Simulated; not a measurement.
A geometry optimisation was started from the structure below. CH8NSi2 (charge +1), drawn as C[SiH2]N[SiH2+].

```xyz
12

N     -0.8401    -0.6927    -0.3388
Si     0.4061     0.4873     0.1703
C      2.1004    -0.2267    -0.1494
Si    -2.4345     0.0310     0.0311
H     -0.7369    -1.5266     0.2814
H      0.2674     0.7732     1.6067
H      0.2554     1.7321    -0.5987
H      2.2211    -1.1649     0.4300
H      2.8741     0.5040     0.1637
H      2.2118    -0.4430    -1.2317
H     -2.7219     1.3850    -0.4661
H     -3.6029    -0.8587     0.1015
```
Charge +1, spin multiplicity 1.

Question: Does this structure survive relaxation with PBE-D3(BJ)/def2-TZVP, restricted as run, and what comes out?

Answer: After 13 energy evaluations the energy has fallen by 23.9 kcal/mol and the intended bonds are there. The end point (C1): minimum.

Final geometry:
Bonds (Å): N1–Si2 1.840, N1–Si4 1.650, N1–H5 1.026, Si2–C3 1.853, Si2–H6 1.487, Si2–H7 1.490, C3–H8 1.099, C3–H9 1.101, C3–H10 1.099, Si4–H11 1.478, Si4–H12 1.481; angles (°): Si2–N1–Si4 127.7, Si2–N1–H5 115.4, Si4–N1–H5 116.9, N1–Si2–C3 108.8, N1–Si2–H6 104.0, N1–Si2–H7 101.0, C3–Si2–H6 114.5, C3–Si2–H7 115.1, H6–Si2–H7 111.9, Si2–C3–H8 111.5, Si2–C3–H9 108.8, Si2–C3–H10 111.8, H8–C3–H9 107.5, H8–C3–H10 109.1, H9–C3–H10 108.0, N1–Si4–H11 117.4, N1–Si4–H12 119.4, H11–Si4–H12 123.2.

Another start of this set ends 0.59 kcal/mol lower at this level (C[SiH2][SiH]=[NH2+]; C1). Bonds are judged by distance (1.2 times the sum of covalent radii, 1.32 for bridging hydrogen, 1.5 where pieces are held stiffly; atoms across a flat four-ring of two O, N, S or halogen bridges, and doubly bridged s-block atoms, are not joined).
